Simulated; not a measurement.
The inner images of a band of CH5BO + FH (10 atoms, charge 0, multiplicity 1) are given out of order.

These are results of RKS PBE-D4/6-31G*, not measurements.

First end point:

```xyz
10
Properties=species:S:1:pos:R:3
B 0.002 -0.286 -0.152
H -0.070 -0.504 1.058
C 1.384 -0.084 -0.854
H 2.086 -0.902 -0.608
H 1.306 0.002 -1.950
H 1.843 0.843 -0.463
O -1.154 -0.289 -0.877
H -1.939 -0.415 -0.310
F 0.093 2.048 1.229
H 0.116 1.143 1.519
```

Last end point:

```xyz
10
Properties=species:S:1:pos:R:3
B -0.285 0.264 -0.560
H 0.792 1.047 3.243
C 1.169 -0.136 -1.030
H 1.210 -1.003 -1.711
H 1.652 0.717 -1.540
H 1.802 -0.363 -0.153
O -1.451 -0.337 -0.952
H -1.269 -1.065 -1.574
F -0.439 1.287 0.307
H 0.487 1.144 2.563
```

Task: Put them in order from the first end to the last, with their energies above the first end.
A.
```xyz
10
Properties=species:S:1:pos:R:3
B 0.103 -0.330 0.034
H 0.036 -0.080 1.238
C 1.433 -0.119 -0.763
H 1.397 -0.533 -1.783
H 1.620 0.969 -0.835
H 2.301 -0.547 -0.229
O -1.000 -0.849 -0.576
H -1.761 -0.909 0.032
F -0.334 2.330 0.437
H -0.128 1.623 1.038
```
B.
```xyz
10
Properties=species:S:1:pos:R:3
B 0.053 -0.295 -0.027
H -0.046 -0.308 1.200
C 1.422 -0.091 -0.765
H 1.666 -0.979 -1.378
H 1.351 0.761 -1.465
H 2.267 0.098 -0.085
O -1.067 -0.570 -0.759
H -1.853 -0.683 -0.191
F -0.123 2.200 0.764
H -0.003 1.423 1.297
```
C.
```xyz
10
Properties=species:S:1:pos:R:3
B -0.036 0.231 -0.227
H 0.110 0.233 1.532
C 1.419 -0.005 -0.788
H 1.363 -0.529 -1.761
H 1.786 1.014 -0.956
H 2.176 -0.538 -0.184
O -0.939 -0.791 -0.391
H -1.804 -0.751 0.053
F -0.417 1.668 -0.065
H 0.009 1.023 1.379
```
D.
```xyz
10
Properties=species:S:1:pos:R:3
B -0.169 0.446 -0.455
H 0.243 0.289 1.961
C 1.280 -0.029 -0.891
H 1.261 -0.625 -1.820
H 1.896 0.865 -1.081
H 1.818 -0.633 -0.137
O -1.297 -0.294 -0.231
H -1.203 -1.257 -0.235
F -0.382 1.774 -0.319
H 0.219 1.021 1.801
```
E.
```xyz
10
Properties=species:S:1:pos:R:3
B -0.219 0.443 -0.553
H 0.505 0.501 2.728
C 1.212 -0.056 -1.001
H 1.199 -0.942 -1.658
H 1.769 0.745 -1.516
H 1.808 -0.320 -0.107
O -1.361 -0.312 -0.544
H -1.181 -1.212 -0.875
F -0.367 1.701 -0.091
H 0.303 1.007 2.211
```

Result: B (+0.042 eV), A (+0.001 eV), C (-0.272 eV), D (-1.408 eV), E (-1.584 eV).

Run time: 3.3 min on 1 thread of Arm Neoverse V2 (shared host), peak memory 0.12 GiB.
